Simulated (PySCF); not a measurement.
## What settings do to a single point of [Ra(H2O)6]2+

The sound run of [Ra(H2O)6]2+ (singlet) uses PySCF 2.14.0, RKS PBE, Ra CRENBL with ECP78, O def2-SVP, H def2-SVP; non-relativistic Hamiltonian with scalar-relativistic core potentials where named; density fitting; no spin-orbit coupling, grid (50, 194), threshold 1e-8 Eh and 55 cycles, at the relaxed geometry:

```xyz
19

Ra    0.0000    0.0000    0.0000
O     0.0070   -0.0013    2.8274
H     0.7748   -0.0143    3.4343
H    -0.7578    0.0112    3.4381
O    -0.0070    0.0013   -2.8274
H     0.7578    0.0105   -3.4381
H    -0.7748   -0.0074   -3.4343
O     2.8265   -0.0070   -0.0070
H     3.4334   -0.7748    0.0107
H     3.4371    0.7578   -0.0277
O     0.0070    2.8270    0.0013
H     0.0026    3.4354    0.7679
H     0.0144    3.4360   -0.7648
O    -2.8265    0.0070    0.0070
H    -3.4333    0.7748    0.0284
H    -3.4372   -0.7578   -0.0113
O    -0.0070   -2.8270   -0.0013
H     0.0012   -3.4361    0.7647
H    -0.0182   -3.4353   -0.7678
```

There Ra1 has a Mulliken charge of 1.05 e and the dipole about the centre of mass is 0.00 D. Each run below changes one thing and starts from free metal ions and neutral atoms unless it says otherwise; with 55 cycles, smearing, a level shift and second-order steps follow where DIIS fails, and their cycles count. Energy shifts count from the sound run.

```tsv
change	outcome	cycles	energy shift (eV)	largest force component (eV/Å)	charge on Ra1 (e)	dipole about the centre of mass (D)
threshold 0.001	converged	5	0.0002	0.02	1.06	0.00
grid (15, 26)	converged	9	-6.25	11.29	1.13	0.00
```

Q: How does the run with this change end: start from a density of up to 30 smeared cycles (not counted)?

A: outcome converged, cycles 6, energy shift (eV) 0.0000, largest force component (eV/Å) 0.01, charge on Ra1 (e) 1.05, dipole about the centre of mass (D) 0.00.

Unsound on purpose, so not properties of the compound: grid (15, 26).

Forces carry noise of the integration grid, about 0.01 to 0.03 eV/Å.

Timing: 5 timed runs behind this (inputs of 19 atoms) needed 5 s to 3.1 min of wall time each (median 7 s), on 4 threads of Arm Neoverse V1. The hosts were shared, so the times are rough.
